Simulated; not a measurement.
Effect of the nuclear size on neutral radium, [Rn] 7s2. Method: Dirac Kohn-Sham, LDA (Slater exchange, Perdew-Wang correlation), spin-unpolarised, spherical densities, finite nucleus; Fermi nuclear charge, rms radius 5.7211 fm; computed with a radial shooting solver on a logarithmic mesh with Libxc functionals. The rms radius is varied about that value; shifts are against it.

rms radius (fm),total energy shift (eV),density at nucleus (e/bohr^3),1s1/2 shift (meV),2s1/2 shift (meV),5p1/2 shift (meV),6s1/2 shift (meV),6p1/2 shift (meV),7s1/2 shift (meV),7p1/2 (empty) shift (meV)
5.0346,-55.2,4.713e+06,-21600,-3490,0.522,-7.76,1.24,-0.411,0.414
5.2348,-39.5,4.62e+06,-15500,-2500,0.372,-5.55,0.885,-0.294,0.296
5.7211,0,4.415e+06,0.000,0.000,0.000,0.000,0.000,0.000,0.000
6.2188,42.1,4.231e+06,16500,2660,-0.388,5.92,-0.943,0.314,-0.316
7.1399,125,3.942e+06,48800,7870,-1.12,17.5,-2.78,0.927,-0.932

Slopes of the eigenvalues against <r^2> in GHz/fm^2, as finite differences over the two radii next to the reference (eigenvalue slopes, not the field-shift constants of lines): 1s1/2 686000, 2s1/2 111000, 5p1/2 -16.3, 6s1/2 246, 6p1/2 -39.2, 7s1/2 13.0, 7p1/2 (empty) -13.1.

Cost: 5 timed runs behind this took 0.25 s of wall time each, on one thread (processor not recorded).
